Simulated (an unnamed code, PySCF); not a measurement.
System: C₂H₂Cl₂ (charge 0, singlet). SMILES: Cl/C=C\Cl
Geometry: optimised at B3LYP-D3(BJ)/def2-TZVP (unnamed code).

Harmonic wavenumbers (cm⁻¹) at B3LYP/6-31G* (unnamed code, at its own minimum) and at B3LYP-D3(BJ)/def2-TZVP (PySCF, at the structure above). 6-31G* holds six Cartesian d functions. Modes are numbered in rising order, 12 in all, and paired by that order; shown are modes over 250 cm⁻¹ that lie over 6 % from every other mode at both levels, one of each degenerate set, at most eight drawn at random. The second level is harmonic too, so this factor is not the one that brings values to measured fundamentals.

| mode | B3LYP/6-31G* (x) | B3LYP-D3(BJ)/def2-TZVP (y) |
|---|---|---|
| 2 | 419 | 423 |
| 8 | 1234 | 1214 |
| 9 | 1336 | 1319 |
| 10 | 1672 | 1647 |

Q: Fit one scale factor, y = λ·x, by least squares, and use it for mode 3, which lies at 573 cm⁻¹ at B3LYP/6-31G*.

A: λ = Σxy/Σx² = 6191281/6278797 = 0.9861; the rows scatter about it by 5 cm⁻¹ (root mean square). Prediction for mode 3: 565 cm⁻¹. The wavenumber at B3LYP-D3(BJ)/def2-TZVP is 575 cm⁻¹, so the fit misses by -10 cm⁻¹, against -2 cm⁻¹ without it. The fit is meant for this molecule alone.
